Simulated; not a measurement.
Reactions of `N[CH2][GeH2][SiH3]`.

Program: an electronic-structure code. Geometries: PBE0-D4/def2-TZVP. ΔE: electronic, gas phase. CCSD(T)/CBS is the MP2 limit (def2-TZVPP, def2-QZVPP) plus CCSD(T) − MP2 in def2-TZVPP, frozen cores. This one scheme is used for every species. For Ge outer-core shells are correlated without core-valence functions, which leaves a few kJ/mol of doubt a bond. Scalar relativity is left out up to krypton. Each species was taken in one conformer, which may not be the lowest.

Question: Order these by ΔE at CCSD(T)/CBS, lowest first. (Best estimate.)
A. `N[CH2][GeH2][SiH3]` + `CB(O)F` → `CB(F)O[SiH3]` + `N[CH2][GeH3]`
B. `N[CH2][GeH2][SiH3]` + `[OH][Al]([OH])[O][SiH3]` → `[OH][Al]([O][SiH3])[O][SiH3]` + `N[CH2][GeH3]`
C. `N[CH2][GeH2][SiH3]` + `CC(N)S` → `CC(S)N[SiH3]` + `N[CH2][GeH3]`
D. `N[CH2][GeH2][SiH3]` + `O[SiH3]` → `[SiH3][O][GeH2][SiH3]` + CH₃NH₂
E. `N[CH2][GeH2][SiH3]` + `[SH][GeH3]` → `NC[S][GeH3]` + `[SiH3][GeH3]`
F. `N[CH2][GeH2][SiH3]` + `N=CF` → `N=C(F)[SiH3]` + `N[CH2][GeH3]`

Answer: B (-20.9 kcal/mol), A (-15.5 kcal/mol), D (-12.5 kcal/mol), C (-8.3 kcal/mol), E (+3.7 kcal/mol), F (+7.0 kcal/mol).

Largest T1 diagnostic: 0.014, for `N=C(F)[SiH3]`.

Wall-clock times of runs on species here: CCSD(T)/def2-QZVPP single point (2 runs), 27 s to 5.7 min each. They ran on 2 threads of AMD EPYC 7R13 or Arm Neoverse V2, plus one NVIDIA H100 GPU for one of the runs. Shared hosts and GPUs; development build.
